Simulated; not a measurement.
Molecular dynamics of H3KP, charge +1

Input file:

```yaml
crystal:
  periodic: [false, false, false]
  atoms:
    - { symbol: K, position_ang: [0.037652, -0.002375, -3.106749] }
    - { symbol: P, position_ang: [-0.001752, 3.8e-05, 0.238208] }
    - { symbol: H, position_ang: [-0.527267, 1.112856, 0.947805] }
    - { symbol: H, position_ang: [1.208748, -0.108913, 0.973562] }
    - { symbol: H, position_ang: [-0.717281, -1.001606, 0.947273] }
total_charge: 1
magnetization:
  spin_polarized: true
basis:
  gaussian: { orbitals: def2-SVP }
hamiltonian:
  xc: pbe0
md:
  timestep: 0.25
  n_steps: 150
  ensemble: nve
  temperature: 700.0
  initial_velocities: maxwell_boltzmann
  seed: 678764
```

Run as:

```bash
$ dft run input.yaml --threads 1 --pin off --max-ram 2048MiB --backend cpu --events-out ev --progress --plain --runs-dir out
```

It starts from a relaxed structure.

Output, in part (one step line in 3, the closing report, with atoms numbered from 0):

```
md step     0: t =     0.00 fs  T =   700.0 K  F+E_penalty+E_count = -25644.50063496 eV  E_kin = 0.271446 eV  conserved = -25644.22918897 eV  (21 SCF iters)
md step     3: t =     0.75 fs  T =   691.1 K  F+E_penalty+E_count = -25644.49718575 eV  E_kin = 0.268001 eV  conserved = -25644.22918519 eV  (21 SCF iters)
md step     6: t =     1.50 fs  T =   665.7 K  F+E_penalty+E_count = -25644.48731393 eV  E_kin = 0.258138 eV  conserved = -25644.22917606 eV  (22 SCF iters)
md step     9: t =     2.25 fs  T =   627.0 K  F+E_penalty+E_count = -25644.47228922 eV  E_kin = 0.243125 eV  conserved = -25644.22916379 eV  (22 SCF iters)
md step    12: t =     3.00 fs  T =   579.4 K  F+E_penalty+E_count = -25644.45382639 eV  E_kin = 0.224675 eV  conserved = -25644.22915104 eV  (21 SCF iters)
md step    15: t =     3.75 fs  T =   527.6 K  F+E_penalty+E_count = -25644.43373409 eV  E_kin = 0.204594 eV  conserved = -25644.22913968 eV  (19 SCF iters)
md step    18: t =     4.50 fs  T =   475.8 K  F+E_penalty+E_count = -25644.41364596 eV  E_kin = 0.184515 eV  conserved = -25644.22913083 eV  (19 SCF iters)
md step    21: t =     5.25 fs  T =   427.5 K  F+E_penalty+E_count = -25644.39488774 eV  E_kin = 0.165764 eV  conserved = -25644.22912416 eV  (18 SCF iters)
md step    24: t =     6.00 fs  T =   385.1 K  F+E_penalty+E_count = -25644.37847168 eV  E_kin = 0.149353 eV  conserved = -25644.22911904 eV  (18 SCF iters)
md step    27: t =     6.75 fs  T =   350.9 K  F+E_penalty+E_count = -25644.36517591 eV  E_kin = 0.136061 eV  conserved = -25644.22911478 eV  (18 SCF iters)
md step    30: t =     7.50 fs  T =   326.3 K  F+E_penalty+E_count = -25644.35564871 eV  E_kin = 0.126538 eV  conserved = -25644.22911082 eV  (19 SCF iters)
md step    33: t =     8.25 fs  T =   313.0 K  F+E_penalty+E_count = -25644.35047712 eV  E_kin = 0.121370 eV  conserved = -25644.22910737 eV  (19 SCF iters)
md step    36: t =     9.00 fs  T =   312.2 K  F+E_penalty+E_count = -25644.35016396 eV  E_kin = 0.121059 eV  conserved = -25644.22910539 eV  (19 SCF iters)
md step    39: t =     9.75 fs  T =   324.6 K  F+E_penalty+E_count = -25644.35499247 eV  E_kin = 0.125886 eV  conserved = -25644.22910644 eV  (19 SCF iters)
md step    42: t =    10.50 fs  T =   350.0 K  F+E_penalty+E_count = -25644.36482064 eV  E_kin = 0.135709 eV  conserved = -25644.22911171 eV  (19 SCF iters)
md step    45: t =    11.25 fs  T =   386.3 K  F+E_penalty+E_count = -25644.37891417 eV  E_kin = 0.149793 eV  conserved = -25644.22912136 eV  (23 SCF iters)
md step    48: t =    12.00 fs  T =   430.1 K  F+E_penalty+E_count = -25644.39593506 eV  E_kin = 0.166801 eV  conserved = -25644.22913408 eV  (18 SCF iters)
md step    51: t =    12.75 fs  T =   477.0 K  F+E_penalty+E_count = -25644.41412827 eV  E_kin = 0.184981 eV  conserved = -25644.22914764 eV  (19 SCF iters)
md step    54: t =    13.50 fs  T =   522.1 K  F+E_penalty+E_count = -25644.43163260 eV  E_kin = 0.202473 eV  conserved = -25644.22915971 eV  (21 SCF iters)
md step    57: t =    14.25 fs  T =   561.2 K  F+E_penalty+E_count = -25644.44677554 eV  E_kin = 0.217607 eV  conserved = -25644.22916894 eV  (22 SCF iters)
md step    60: t =    15.00 fs  T =   590.7 K  F+E_penalty+E_count = -25644.45824752 eV  E_kin = 0.229072 eV  conserved = -25644.22917552 eV  (22 SCF iters)
md step    63: t =    15.75 fs  T =   608.5 K  F+E_penalty+E_count = -25644.46514531 eV  E_kin = 0.235966 eV  conserved = -25644.22917957 eV  (22 SCF iters)
md step    66: t =    16.50 fs  T =   613.2 K  F+E_penalty+E_count = -25644.46694935 eV  E_kin = 0.237768 eV  conserved = -25644.22918109 eV  (21 SCF iters)
md step    69: t =    17.25 fs  T =   604.3 K  F+E_penalty+E_count = -25644.46350212 eV  E_kin = 0.234322 eV  conserved = -25644.22918009 eV  (21 SCF iters)
md step    72: t =    18.00 fs  T =   582.4 K  F+E_penalty+E_count = -25644.45500799 eV  E_kin = 0.225831 eV  conserved = -25644.22917649 eV  (21 SCF iters)
md step    75: t =    18.75 fs  T =   548.9 K  F+E_penalty+E_count = -25644.44203534 eV  E_kin = 0.212865 eV  conserved = -25644.22917043 eV  (21 SCF iters)
md step    78: t =    19.50 fs  T =   506.3 K  F+E_penalty+E_count = -25644.42549300 eV  E_kin = 0.196331 eV  conserved = -25644.22916231 eV  (21 SCF iters)
md step    81: t =    20.25 fs  T =   457.5 K  F+E_penalty+E_count = -25644.40657362 eV  E_kin = 0.177421 eV  conserved = -25644.22915268 eV  (21 SCF iters)
md step    84: t =    21.00 fs  T =   406.2 K  F+E_penalty+E_count = -25644.38667377 eV  E_kin = 0.157531 eV  conserved = -25644.22914245 eV  (19 SCF iters)
md step    87: t =    21.75 fs  T =   356.3 K  F+E_penalty+E_count = -25644.36729899 eV  E_kin = 0.138167 eV  conserved = -25644.22913247 eV  (19 SCF iters)
md step    90: t =    22.50 fs  T =   311.6 K  F+E_penalty+E_count = -25644.34994746 eV  E_kin = 0.120824 eV  conserved = -25644.22912323 eV  (19 SCF iters)
md step    93: t =    23.25 fs  T =   275.5 K  F+E_penalty+E_count = -25644.33596693 eV  E_kin = 0.106851 eV  conserved = -25644.22911605 eV  (19 SCF iters)
md step    96: t =    24.00 fs  T =   250.9 K  F+E_penalty+E_count = -25644.32639424 eV  E_kin = 0.097282 eV  conserved = -25644.22911194 eV  (19 SCF iters)
md step    99: t =    24.75 fs  T =   239.1 K  F+E_penalty+E_count = -25644.32182370 eV  E_kin = 0.092712 eV  conserved = -25644.22911135 eV  (19 SCF iters)
md step   102: t =    25.50 fs  T =   240.4 K  F+E_penalty+E_count = -25644.32235452 eV  E_kin = 0.093241 eV  conserved = -25644.22911390 eV  (19 SCF iters)
md step   105: t =    26.25 fs  T =   254.0 K  F+E_penalty+E_count = -25644.32763357 eV  E_kin = 0.098515 eV  conserved = -25644.22911891 eV  (19 SCF iters)
md step   108: t =    27.00 fs  T =   278.1 K  F+E_penalty+E_count = -25644.33695215 eV  E_kin = 0.107826 eV  conserved = -25644.22912580 eV  (19 SCF iters)
md step   111: t =    27.75 fs  T =   310.0 K  F+E_penalty+E_count = -25644.34933287 eV  E_kin = 0.120199 eV  conserved = -25644.22913430 eV  (18 SCF iters)
md step   114: t =    28.50 fs  T =   346.7 K  F+E_penalty+E_count = -25644.36357678 eV  E_kin = 0.134433 eV  conserved = -25644.22914418 eV  (18 SCF iters)
md step   117: t =    29.25 fs  T =   384.6 K  F+E_penalty+E_count = -25644.37830338 eV  E_kin = 0.149149 eV  conserved = -25644.22915486 eV  (19 SCF iters)
md step   120: t =    30.00 fs  T =   420.0 K  F+E_penalty+E_count = -25644.39204172 eV  E_kin = 0.162877 eV  conserved = -25644.22916515 eV  (19 SCF iters)
md step   123: t =    30.75 fs  T =   449.3 K  F+E_penalty+E_count = -25644.40339662 eV  E_kin = 0.174223 eV  conserved = -25644.22917356 eV  (19 SCF iters)
md step   126: t =    31.50 fs  T =   469.5 K  F+E_penalty+E_count = -25644.41124979 eV  E_kin = 0.182071 eV  conserved = -25644.22917889 eV  (19 SCF iters)
md step   129: t =    32.25 fs  T =   479.0 K  F+E_penalty+E_count = -25644.41492024 eV  E_kin = 0.185740 eV  conserved = -25644.22918068 eV  (19 SCF iters)
md step   132: t =    33.00 fs  T =   477.2 K  F+E_penalty+E_count = -25644.41422742 eV  E_kin = 0.185049 eV  conserved = -25644.22917884 eV  (21 SCF iters)
md step   135: t =    33.75 fs  T =   464.9 K  F+E_penalty+E_count = -25644.40945117 eV  E_kin = 0.180277 eV  conserved = -25644.22917435 eV  (20 SCF iters)
md step   138: t =    34.50 fs  T =   443.7 K  F+E_penalty+E_count = -25644.40122540 eV  E_kin = 0.172057 eV  conserved = -25644.22916820 eV  (20 SCF iters)
md step   141: t =    35.25 fs  T =   415.8 K  F+E_penalty+E_count = -25644.39041065 eV  E_kin = 0.161249 eV  conserved = -25644.22916126 eV  (22 SCF iters)
md step   144: t =    36.00 fs  T =   383.8 K  F+E_penalty+E_count = -25644.37797098 eV  E_kin = 0.148817 eV  conserved = -25644.22915431 eV  (21 SCF iters)
md step   147: t =    36.75 fs  T =   350.0 K  F+E_penalty+E_count = -25644.36486065 eV  E_kin = 0.135712 eV  conserved = -25644.22914819 eV  (19 SCF iters)
md step   150: t =    37.50 fs  T =   316.6 K  F+E_penalty+E_count = -25644.35192614 eV  E_kin = 0.122783 eV  conserved = -25644.22914362 eV  (24 SCF iters)
Total energy: -25644.35197357 eV, -942.4125526628 hartree
Atom 0 at     0.040178    -0.011095    -3.262385 Å, force    -0.012876     0.047963     0.211485 eV/Å
Atom 1 at    -0.004986     0.030702     0.425584 Å, force     0.005538    -0.165004    -0.870488 eV/Å
Atom 2 at    -0.614420     0.917325     1.360432 Å, force     0.466131    -0.162133     0.172385 eV/Å
Atom 3 at     1.253386    -0.372938     0.967935 Å, force    -0.230974     0.446740     0.357603 eV/Å
Atom 4 at    -0.673370    -1.146052     0.819410 Å, force    -0.227819    -0.167566     0.129015 eV/Å
Dipole moment:     0.024446    -0.052308    -1.303317 e Å
```

The run went to its last step. The conserved energy stayed within 0.017 meV per atom of its start (net change 0.009 meV per atom), so the integration is sound. A run of 0.037 ps of so small a system gives no equilibrium averages. Limits of this set-up: the dipole of an ion depends on the origin.

The same pairs are bonded in the first frame and the last. Pairs count as bonded within 1.25 times the sum of covalent radii (0.12 Å more for H–H).

Last frame:

```xyz
5
Properties=species:S:1:pos:R:3
K 0.040 -0.011 -3.262
P -0.005 0.031 0.426
H -0.614 0.917 1.360
H 1.253 -0.373 0.968
H -0.673 -1.146 0.819
```

Run time: 7.9 min on 1 thread of AMD EPYC 7R43 64-Core Processor (Zen 3), on a shared host, peak memory 0.22 GiB.
